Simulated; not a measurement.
Consider the formal exchange of groups at the Se–Ge bond: `[F][Ge]([F])([Cl])[SeH]` + `C=CCN` → `C=CC(N)[SeH]` + `[F][GeH]([F])[Cl]`.

Program: an electronic-structure code. Geometries: PBE0-D4/def2-TZVP. ΔE: electronic, gas phase. CBS: MP2 limit from def2 TZ/QZ plus the TZ coupled-cluster correction, frozen cores. For Ge, Se outer-core shells are correlated without core-valence functions, which leaves a few kJ/mol of doubt a bond. Scalar relativity is left out up to krypton. Each species was taken in one conformer, which may not be the lowest.

```tsv
species	MP2/CBS(def2) energy (Eh)
`[F][Ge]([F])([Cl])[SeH]`	-5136.86904
`C=CCN`	-172.97106
`C=CC(N)[SeH]`	-2573.66457
`[F][GeH]([F])[Cl]`	-2736.14490
```

Q: Work out ΔE.

A: ΔE = (-2573.66457) + (-2736.14490) − (-5136.86904) − (-172.97106) = 0.03063 Eh = +80.4 kJ/mol. CCSD(T)/CBS gives +82.8 kJ/mol.

Largest T1 diagnostic among the species: 0.012.

In def2-TZVPP, CCSD(T) changes the Hartree–Fock value by −13.1 kJ/mol (the triples alone add −2.3 kJ/mol) and MP2 changes it by −15.5 kJ/mol.

Wall-clock times of runs on species here (5 to 12 atoms): PBE0-D4/def2-TZVPP single point (4 runs), 1.4 to 2.9 s each; PBE0-D4/def2-TZVP vibrational analysis (3 runs), 49 to 93 s each. They ran on 2 to 4 threads of AMD EPYC 9B45 (where recorded). Some hosts were shared with other jobs. The program was a development build.
